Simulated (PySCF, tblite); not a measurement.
Isomers of C4H10P2S. Computed values, GFN2-xTB/tblite, gas phase, harmonic and unscaled. Against measured fundamentals such values can be off by several per cent, at times by over 20. Modes of hydrogen on phosphorus can be 10 to 20 % off. One conformer each.

Electronic energies: PBE0/pcSseg-1 single points on the GFN2-xTB geometries (PySCF, gas phase).

```
           SMILES  electronic energy, lowest = 0 (kcal/mol)
C=CC[P@@](C)(P)=S                                      13.0
    S=[PH]1CCPCC1                                       0.0
C/C=C\[P@H](=S)CP                                      24.7
```

Task: How do GFN2-xTB zero-point energies change the relative energies?

Result: 
```
           SMILES  ZPE (kcal/mol)  of it from modes above 1550 cm⁻¹  electronic (kcal/mol)  with ZPE, lowest = 0 (kcal/mol)  lowest mode (cm⁻¹)  rings
    S=[PH]1CCPCC1            81.5                              39.8                    0.0                              0.0                  82      1
C=CC[P@@](C)(P)=S            78.8                              43.5                   13.0                             10.3                  35      0
C/C=C\[P@H](=S)CP            78.2                              42.0                   24.7                             21.4                  48      0
```

The zero-point energies span 3.3 kcal/mol, from `C/C=C\[P@H](=S)CP` to `S=[PH]1CCPCC1`. The order is unchanged.

Task: And how do the electronic energies of GFN2-xTB itself compare?

Result: `S=[PH]1CCPCC1` 0.0; `C=CC[P@@](C)(P)=S` 17.4; `C/C=C\[P@H](=S)CP` 25.5 kcal/mol, lowest = 0. Against the energies above, taken from the same isomer `S=[PH]1CCPCC1`, the largest difference is 4.4 kcal/mol.

Task: What do entropy and thermal enthalpy add at 298.15 K and 1 bar (rigid rotor, harmonic oscillator, one conformer each)?

Result: 
| SMILES | point group | symmetry number | S (cal/(mol K)) | H − H(0) (kcal/mol) | ZPE + H − H(0) − TS (kcal/mol) |
| --- | --- | --- | --- | --- | --- |
| S=[PH]1CCPCC1 | Cs | 1 | 90.4 | 5.88 | 60.4 |
| C=CC[P@@](C)(P)=S | C1 | 1 | 104.0 | 7.49 | 55.2 |
| C/C=C\[P@H](=S)CP | C1 | 1 | 102.0 | 7.17 | 54.9 |

Wall time of the runs with 17 atoms in the input: PBE0/pcSseg-1 NMR shielding in PySCF (3 runs), 32 to 46 s each. They ran on one thread of Arm Neoverse N1 or Arm Neoverse V1. The hosts were shared with other jobs.
